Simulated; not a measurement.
Reactions of CH4BFO2 (`COB(O)F`).

Isolated molecules relaxed with PBE0-D4/def2-TZVP; ΔE leaves out vibrations. CCSD(T)/CBS is the MP2 limit (def2-TZVPP, def2-QZVPP) plus CCSD(T) − MP2 in def2-TZVPP, frozen cores. This one scheme is used for every species. def2 core potentials past Kr. For Br, Ge, In, Y outer-core shells are correlated without core-valence functions, which leaves a few kJ/mol of doubt a bond. Scalar relativity is left out up to krypton. One conformer a species, not always the lowest.

```json
{"reaction": "`COB(O)F` + `[NH2][Y]([NH2])[OH]` → `C[O][Y]([NH2])[NH2]` + `OB(O)F`", "HF/CBS(def2) (kJ/mol)": "-2"}
{"reaction": "`COB(O)F` + H₂ → `COBO` + H–F", "HF/CBS(def2) (kJ/mol)": "122"}
{"reaction": "`COB(O)F` + `F[Si](F)(F)[GeH3]` → `O[B](F)[GeH3]` + `CO[Si](F)(F)F`", "HF/CBS(def2) (kJ/mol)": "27"}
{"reaction": "`COB(O)F` + `O[SiH3]` → `COB(F)O[SiH3]` + H₂O", "HF/CBS(def2) (kJ/mol)": "-5"}
{"reaction": "`COB(O)F` + `[F][In]([SH])[SH]` → `COB(O)S` + `[F][In]([F])[SH]`", "HF/CBS(def2) (kJ/mol)": "138"}
{"reaction": "`COB(O)F` + `OC[SiH2]F` → `COC[SiH2]F` + `OB(O)F`", "HF/CBS(def2) (kJ/mol)": "-7"}
{"reaction": "`COB(O)F` + `B[SiH2]CBr` → `COB(O)Br` + `B[SiH2]CF`", "HF/CBS(def2) (kJ/mol)": "123"}
{"reaction": "`COB(O)F` + H₂O → `COB(O)O` + H–F", "HF/CBS(def2) (kJ/mol)": "23"}
{"reaction": "`COB(O)F` + `[SiH3]S` → `OB(F)S[SiH3]` + CH₃OH", "HF/CBS(def2) (kJ/mol)": "88"}
{"reaction": "`COB(O)F` + `[NH2][GeH3]` → `OB(F)[NH][GeH3]` + CH₃OH", "HF/CBS(def2) (kJ/mol)": "20"}
```

Question: Give the CCSD(T)/CBS values in the same order. (An estimate is asked.)

Answer: Computed: 0, 113, 28, -8, 119, -10, 117, 15, 67, 15 kJ/mol.

Largest T1 diagnostic: 0.016, for `[F][In]([F])[SH]`.

Wall times of runs on species here (2 to 12 atoms): CCSD(T)/def2-QZVPP single point (5 runs), 0.15 to 87 s each on 2 threads, plus one NVIDIA H100 GPU for one of the runs; CCSD(T)/def2-TZVPP single point (27 runs), 0.1 s to 13 min each on 2 to 4 threads, plus one NVIDIA H100 GPU for one of the runs. They ran on various AMD EPYC, Arm Neoverse and Intel Xeon processors (where recorded). Some hosts and some GPUs were shared, so the times are rough. The program was a development build.
